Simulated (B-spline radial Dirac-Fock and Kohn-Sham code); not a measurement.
Model: ΔSCF Dirac-Fock with Breit, self-energy and vacuum polarisation, finite nucleus, configuration average. Program: an atomic code on a B-spline grid. No correlation.

Q: Identify the element and charge state from the binding energies below (tabulated ground configuration; the least bound level is included).

```
level  binding energy (eV)
   L1               6001.3
   M2               1341.4
   M4               1011.8
   N1                487.9
   N2                429.2
   N3                413.8
 N4,5                320.1
```

A: Cs¹³⁺: Z = 55 with 42 electrons, [Kr] 4d6.

Q: Identify the element and charge state from the binding energies below (tabulated ground configuration; the least bound level is included).

```
level  binding energy (eV)
   1s             148325.2
   2s              33797.3
2p1/2              32905.1
2p3/2              27065.5
3p1/2              12448.3
3p3/2              10937.9
   3d              10285.2
```

A: Fm⁷⁷⁺: Z = 100 with 23 electrons, [Ar] 3d5. The hydrogen-like estimate √(E/Ry) = 104.4 for the K level lies 4.4 above Z (screening lowers it, relativity raises it); the outermost level, at 10285.2 eV, fixes the charge.

Q: Identify the element and charge state from the binding energies below (tabulated ground configuration; the least bound level is included).

```
level  binding energy (eV)
   1s               2152.7
   2s                197.9
2p3/2                138.2
   3s                18.27
   3p                 8.83
```

A: P: Z = 15 with 15 electrons, [Ne] 3s2 3p3. The hydrogen-like estimate √(E/Ry) = 12.6 for the K level lies 2.4 below Z; the outermost level, at 8.83 eV, fixes the charge.

Q: Identify the element and charge state from the binding energies below (tabulated ground configuration; the least bound level is included).

```
level  binding energy (eV)
    K               6915.7
   L1               1132.4
   L2               1012.7
   L3               1002.2
   M1                371.1
 M2,3                341.1
```

A: Mn¹²⁺: Z = 25 with 13 electrons, [Ne] 3s2 3p1. The hydrogen-like estimate √(E/Ry) = 22.5 for the K level lies 2.5 below Z; the outermost level, at 341.1 eV, fixes the charge.

Q: An atom or ion in its tabulated ground configuration has these computed binding energies (the last is its least bound level). Which is it?

```tsv
level	binding energy (eV)
K	16358.7
L1	2470.2
L2	2257.3
L3	2189.9
M1	591.4
M3	501.7
M4,5	366.3
```

A: Sr¹¹⁺: Z = 38 with 27 electrons, [Ar] 3d9. The hydrogen-like estimate √(E/Ry) = 34.7 for the K level lies 3.3 below Z; the outermost level, at 366.3 eV, fixes the charge.
